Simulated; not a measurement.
Isolated molecules relaxed with PBE0-D4/def2-TZVP; ΔE leaves out vibrations. CBS: MP2 limit from def2 TZ/QZ plus the TZ coupled-cluster correction, frozen cores. DFT in def2-TZVPP. B3LYP here is the variant with VWN-RPA as its local correlation; programs differ in this. One conformer a species, not always the lowest.

Reaction (redistribution): `C[SiH](O)Cl` + `OB[CH2][AlH2]` → `C[SiH](O)BO` + `[AlH2][CH2]Cl`

```tsv
level	ΔE (kJ/mol)
PBE-D4	244.7
r2SCAN0-D4	266.3
revPBE	239.2
PBE0	252.5
B3LYP	249.1
LC-ωPBE	255.0
CCSD/def2-SVP	254.5
CCSD/CBS(def2)	256.1
```

**Question.** What does CCSD(T)/CBS give? (Estimate.)

**Answer.** The program gave: +255.5 kJ/mol. The listed levels differ from it by -10.8, 10.8, -16.3, -3.0, -6.4, -0.5, -1.0, 0.6 kJ/mol.

Largest T1 diagnostic among the species: 0.013.

Leaving LDA and LC-ωPBE aside and taking each functional with its dispersion term where it has one, the values, not all of them listed here, spread over 23.9 kJ/mol, from revPBE-D4 to r2SCAN0-D4. LDA lies +12.4 kJ/mol from PBE without D4. From PBE to PBE0 (25 % exact exchange), in def2-TZVPP and without D4, ΔE moves by +8.6 kJ/mol.

CCSD(T)/CBS has its own doubt, a few kJ/mol and more with outer-core shells, so smaller differences from it don't rank the levels.

Wall times of runs on species here (7 to 12 atoms): revPBE-D4/def2-TZVPP single point (4 runs), 1.9 to 2.9 s each; PBE0-D4/def2-TZVP vibrational analysis (4 runs), 61 s to 2.6 min each. They ran on 2 to 4 threads of Arm Neoverse V1 or Arm Neoverse V2 (where recorded). Some hosts were shared, and the program was a development build.
